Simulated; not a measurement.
Computed with an electronic-structure code on PBE0-D4/def2-TZVP structures; ΔE is electronic, products minus reactants. CCSD(T)/CBS adds triple-zeta CCSD(T) − MP2 to the extrapolated MP2 energy (def2 sets, frozen cores). This one scheme is used for every species. Functionals use def2-TZVPP. One conformer a species, not always the lowest.

Reaction (redistribution): `[NH2][Al]([OH])[F]` + `CC[SiH2]F` → `C[CH2][Al]([NH2])[OH]` + `F[SiH2]F`

`[NH2][Al]([OH])[F]`:

```xyz
7

N    -0.079    0.836    0.884
Al   -0.289   -0.571   -0.144
O     0.568   -0.864   -1.565
F    -1.401   -1.696    0.303
H    -0.601    0.993    1.730
H     0.565    1.591    0.721
H     1.236   -0.289   -1.929
```

`CC[SiH2]F`:

Cartesian coordinates in Å:
```
C 1.134 -0.219 0.828
C 0.329 -0.442 -0.451
Si -1.264 0.513 -0.517
F -2.195 0.080 0.718
H 0.566 -0.521 1.711
H 2.063 -0.794 0.821
H 1.399 0.834 0.954
H 0.916 -0.154 -1.332
H 0.097 -1.505 -0.581
H -1.023 1.974 -0.387
H -2.021 0.232 -1.764
```

`C[CH2][Al]([NH2])[OH]`:

Cartesian coordinates in Å:
```
C -0.483 -1.787 0.303
C 0.714 -0.974 -0.191
Al 0.450 0.958 -0.231
N -1.091 1.671 0.276
O 1.729 1.945 -0.763
H -0.280 -2.862 0.304
H -1.366 -1.629 -0.322
H -0.764 -1.514 1.325
H 1.001 -1.298 -1.199
H 1.596 -1.184 0.426
H -1.323 2.650 0.291
H -1.876 1.128 0.598
H 1.694 2.897 -0.817
```

`F[SiH2]F`:

Cartesian coordinates in Å:
```
F 1.084 -1.089 -0.235
Si -0.007 0.043 -0.032
F -0.843 -0.310 1.269
H 0.684 1.326 0.189
H -0.918 0.028 -1.191
```

```
             level  ΔE (kcal/mol)  difference from CCSD(T)/CBS
            PBE-D4           10.1                         -0.1
         r2SCAN-D4           10.4                          0.2
           ωB97X-V           10.3                          0.1
               PBE           10.0                         -0.2
            revPBE           10.2                          0.0
           r2SCANh           10.5                          0.3
         CAM-B3LYP           10.2                          0.0
RPA@PBE/def2-TZVPP            9.5                         -0.7
      MP2/def2-SVP           13.3                          3.1
     HF/def2-TZVPP           10.3                          0.1
       CCSD(T)/CBS           10.2                            0
```

What do rigid-rotor, harmonic-oscillator terms from PBE0-D4/def2-TZVP frequencies (298.15 K, 1 bar) make of the CCSD(T)/CBS value? (An estimate is asked.)

Computed: ΔZPE = -0.2 kcal/mol, ΔH = +10.1 kcal/mol, ΔS = 0 J/(mol·K), ΔG = +10.2 kcal/mol. Modes under 50 cm⁻¹ make the entropy rough.

Largest T1 diagnostic among the species: 0.012.

At CCSD(T), def2-SVP lies +2.8 kcal/mol from the extrapolated value and def2-TZVPP −0.2 kcal/mol. Leaving LDA and LC-ωPBE aside and taking each functional with its dispersion term where it has one, the values, not all of them listed here, spread over 1.0 kcal/mol, from ωB97M-V to revPBE-D4.

CCSD(T)/CBS has its own doubt, a few kJ/mol and more with outer-core shells, so smaller differences from it don't rank the levels.

Wall times of runs on species here (5 to 13 atoms): revPBE-D4/def2-TZVPP single point (4 runs), 0.45 to 2.1 s each on 2 to 4 threads; PBE-D4/def2-TZVPP single point (4 runs), 0.55 to 2.8 s each on 2 to 4 threads; CCSD(T)/def2-SVP single point (4 runs), 0.3 to 4.9 s each on 2 to 4 threads; B97M-V/def2-TZVPP single point (4 runs), 1.9 to 8.5 s each on 2 to 4 threads; CCSD(T)/def2-TZVPP single point (4 runs), 1.7 s to 2.7 min each on 2 to 4 threads, plus one NVIDIA H100 GPU for one of the runs; PBE0-D4/def2-TZVP vibrational analysis (4 runs), 4.1 s to 2.7 min each on 2 to 4 threads, plus one NVIDIA H100 GPU for one of the runs. They ran on AMD EPYC 7R13 or Arm Neoverse V2 (where recorded). Some hosts and some GPUs were shared with other jobs. The program was a development build.
